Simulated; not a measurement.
Coupled-cluster diagnostics for fac-Cr(NCMe)3(CO)3 (C9H9CrN3O3).

Geometry of the singlet (r2SCAN-D4/def2-SVP):

```xyz
25

C     1.6136   -1.7731    1.0391
C     2.4699   -2.4189    2.0136
C    -1.2749    0.1992   -2.5459
C     1.0585    2.3095   -0.6242
C     1.6514    3.6201   -0.4493
C    -0.9492   -2.1785   -1.5794
C    -2.4390    0.0505    0.9477
C    -3.5275    0.2767    1.8771
C     1.0830   -0.8643   -2.4939
Cr   -0.2144   -0.5325   -1.2405
N     0.9357   -1.2931    0.2226
N     0.5871    1.2621   -0.8173
N    -1.5995   -0.1509    0.1659
O    -1.9459    0.6564   -3.3801
O    -1.4146   -3.2217   -1.8039
O     1.8997   -1.0781   -3.2954
H     3.4949   -2.5117    1.6210
H     2.0951   -3.4289    2.2431
H     2.5073   -1.8409    2.9500
H     0.9933    4.3980   -0.8677
H     2.6218    3.6730   -0.9680
H     1.8150    3.8398    0.6171
H    -4.0492   -0.6691    2.0931
H    -4.2563    0.9832    1.4491
H    -3.1557    0.6932    2.8261
```

Correlated methods freeze 20 core orbitals; core or outer-core shells of Cr are correlated, in sets that lack core-valence functions.

(1) Estimate the CCSD(T) correlation energy, the shares of MP2 and (T), T1 and the reference's ⟨S²⟩ for: charge 0, singlet, own geometry in def2-SVP; and the rough time on 2 threads of AMD EPYC 7R13 on a shared host and a share (18 GiB) of an NVIDIA H100 80GB HBM3.

## Answers

(1) 
```
                          state     basis  correlation (eV)  MP2 share (%)  (T) share (%)     T1  ⟨S²⟩ (pure)  wall time                                          remarks
charge 0, singlet, own geometry  def2-SVP           -78.112           97.8            5.0  0.026  0.00 (0.00)    6.7 min  flagged by the program, restricted SCF unstable
```
Customary marks for T1 are 0.02 (closed shells), 0.045 (open shells) and about 0.05 (3d metals). T1 exceeds 0.02 in 1 of 1 rows and 0.045 in 0; the higher it lies, the less the single-reference result can be trusted.
